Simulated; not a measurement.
Reactions of C$_{2}$H$_{6}$BF, SMILES `CB(C)F`.

Program: an electronic-structure code. Geometries: PBE0-D4/def2-TZVP. ΔE: electronic, gas phase. CBS: MP2 limit from def2 TZ/QZ plus the TZ coupled-cluster correction, frozen cores. This one scheme is used for every species. def2 core potentials past Kr. For I, Mg outer-core shells are correlated without core-valence functions, which leaves a few kJ/mol of doubt a bond. One conformer a species, not always the lowest. Close contacts that the SMILES don't draw, and that count in the energies: Al···F 2.01 Å in `CB(F)[NH][AlH2]`.

Q: Order these by ΔE at CCSD(T)/CBS, lowest first. (Estimate.)
A. `CB(C)F` + HI → `CB(F)I` + CH₄
B. `CB(C)F` + `[NH2][AlH2]` → `CB(F)[NH][AlH2]` + CH₄
C. `CB(C)F` + CH₃OH → `COB(C)F` + CH₄
D. `CB(C)F` + `C=C(C)C(C)=O` → `C=C(C)B(C)F` + acetone
E. `CB(C)F` + `O[SiH2]CS` → `CO[SiH2]CS` + `CBF`
F. `CB(C)F` + `C[S][Mg][SH]` → `C[S][Mg][S]C` + `CBF`

A: C (-1.45 eV), B (-1.22 eV), A (-0.68 eV), D (+0.11 eV), F (+0.88 eV), E (+1.16 eV).

Largest T1 diagnostic: 0.013, for `CC(C)=O`.

Wall times of runs on species here: PBE0-D4/def2-TZVP vibrational analysis (14 runs), 1.7 s to 4.3 min each. They ran on 2 to 4 threads of various AMD EPYC, Arm Neoverse and Intel Xeon processors (where recorded). Some shared hosts; development build.
